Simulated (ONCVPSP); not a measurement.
# americium (Am): ONCV pseudisation with PBE, scalar-relativistic reference atom.

americium (Am), optimised norm-conserving Vanderbilt (ONCV), made with ONCVPSP 4.0.1 (PBE, scalar-relativistic). Core [Xe] 4f14 5d10, reference 5f6.5 6s2 6p6 6d0.5 7s2. Waves: 6s+7s: rc 2.30 bohr, ncon 4, nbas 8, qcut 6.4 1/bohr, 2 projectors; 6p: rc 3.35 bohr, ncon 4, nbas 8, qcut 4.7 1/bohr, 2 projectors, debl 2.7 Ha; 6d: rc 2.50 bohr, ncon 3, nbas 7, qcut 4.4 1/bohr, 2 projectors, debl 1.7 Ha; 5f: rc 1.20 bohr, ncon 4, nbas 7, qcut 10 1/bohr, 2 projectors, debl 1.8 Ha. Local part: polynomial inside 0.85 bohr (lpopt 5, dvloc0 4 Ha). Core correction: polynomial model core, fcfact 0.55.

In the p channel the program set the typed energies aside and used -0.886, 0.050 Ha.

Poles of the logarithmic derivatives, all-electron (AE) and pseudo (PS). Narrow ghost or core levels that the grid stepped over were put in at their known energies. s: poles at -1.8, 3.3 (AE) and -1.8, 3.1, 4.5 (PS) Ha. p: poles at -0.8, 1.3, 4.5 (AE) and -0.8, 1.3, 3.5 (PS) Ha. d: poles at 0.9 (AE) and -1.4, 0.9 (PS) Ha. f: poles at 2.7 (AE) and 2.7 (PS) Ha. Test radii: s 2.34, p 3.39, d 2.54, f 1.22 bohr.

- Cutoffs needed: 91 Ha and 138 Ha (the cutoffs (Ha) at which the residual kinetic energy of the hardest occupied pseudo-wave falls to 1 and 0.1 mHa per electron)
- Ghost test: ghosts flagged at negative energy: s at -558.2 eV, p at -227.6 eV, d at -36.8 eV; GHOST(+) flagged for s at 111.2 eV; a true bound ghost makes a file unfit for plane-wave use
- Largest excitation error: -31 meV (all-electron minus pseudo) for 5f7 6s2 6p6 6d0 7s0, out of 4 test configurations
- rms error of d²Exc/dni dnj: 4.02 mHa without and 0.95 mHa with the model core

Run time: the ONCVPSP run behind this took 8.8 s (wall time) on one thread (processor not recorded).
